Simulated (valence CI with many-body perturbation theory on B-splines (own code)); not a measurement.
The numbers below are computed, except where a source is named.
# Sensitivity of CI+MBPT for Ac XVIII

Method: relativistic CI+MBPT: four valence electrons over a frozen Dirac-Fock core [Xe] 4f14, radial functions for each j: 6 s, 6 p, 5 d, 5 f, 1 g, with the one-electron correlation potential Σ1, the two-electron term Σ2, the three-electron term Σ3, Breit, model QED; selected CI, second order for the rest, scaled by the run's own slope (own B-spline code, finite nucleus).

No measured levels were compared; by estimate terms of the open shell hold to 2 to 4 % of their energy, and close levels can change places. Only levels of the ground parity were solved; by the run's estimate the other parity begins above the list, which can be wrong where configurations are misplaced.

The reference run has the lowest level (5d3/2^4) J=0 and an ionisation energy of 390.916 eV. Its largest variational space holds 9334 state functions.

Levels are named by their leading jj configuration (3d3/2^4 stands for four electrons in 3d with j = 3/2), which in mixed levels can hold well under half, so a name can repeat and another be missing. Letters in brackets count levels of one name in rising energy.

Changed runs:
A. factor on the speed of light 1 → 100; QED terms on → off
B. screening of Σ1 on → off
C. scale of Σ1 1 → 1.1
D. correlating orbitals by l 3 3 3 3 1 → 0 0 0 0 0 (bad on purpose)

Excitation energies of the reference run in cm⁻¹, and shifts in cm⁻¹:

```
                    Level  Reference       B       C       D
      (5d3/2^3 5d5/2) J=1      47284    +345    +110    -538
      (5d3/2^3 5d5/2) J=2      67129    +397    +128     -82
      (5d3/2^3 5d5/2) J=4      68440    +347    +113    +360
      (5d3/2^3 5d5/2) J=3      73726    +382    +125    +274
    (5d3/2^2 5d5/2^2) J=0     110524    +670    +217    -402
(5d3/2^2 5d5/2^2) J=2 [a]     114418    +628    +204    +345
(5d3/2^2 5d5/2^2) J=4 [a]     115236    +690    +223    -188
(5d3/2^2 5d5/2^2) J=3 [a]     117530    +672    +218     +44
    (5d3/2^2 5d5/2^2) J=5     125748    +682    +221    +416
    (5d3/2^2 5d5/2^2) J=1     129956    +689    +225    +512
    (5d3/2^2 5d5/2^2) J=6     131708    +687    +224    +664
(5d3/2^2 5d5/2^2) J=3 [b]     137960    +667    +219   +1025
   Ionisation energy (eV)    390.916  +0.291  +0.211  -0.088
```

Run A ends with another lowest level, (5d3/2^2 5d5/2^2) J=0, and an ionisation energy of 391.052 eV.

Time and hardware: 5 timed runs behind this took 36 to 52 s of wall time each (median 52 s), on one thread of Arm Neoverse V2. The hosts were shared, so the times are rough.
